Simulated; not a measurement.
These are the eigenvalues of the occupied orbitals of an atom or ion with whole-number occupations (eV). All-electron calculation, non-relativistic Kohn-Sham, r2SCAN, spin-unpolarised, spherical densities, point nucleus; meta-GGA in the generalised Kohn-Sham scheme. Program: a radial shooting solver on a logarithmic mesh with Libxc functionals.

orbital  eigenvalue
1s        -100552.8
2s        -17467.32
2p        -16892.02
3s        -4410.089
3p        -4129.587
3d        -3606.362
4s        -1118.321
4p        -988.1468
4d        -746.0495
4f        -412.1806
5s        -245.5582
5p        -195.1673
5d        -107.3073
6s         -37.1225
6p         -23.0745
5f          -9.7454
6d          -3.7226
7s          -3.5066

Which element is it, and in what charge state? The configuration may be excited.

Answer. Z = 92, uranium, charge 0: U in [Rn] 5f3 6d1 7s2. The list shows which subshells hold electrons but not how many an open one holds; the 1s level, -3695.2 hartree, gives Z - s = 86.0 by -(Z - s)^2/2, which with screening narrows Z to a few neighbours, and the depths of the outer levels then fix element, charge and occupations together.

The calculation behind this took 0.18 s of wall time on one thread (processor not recorded).
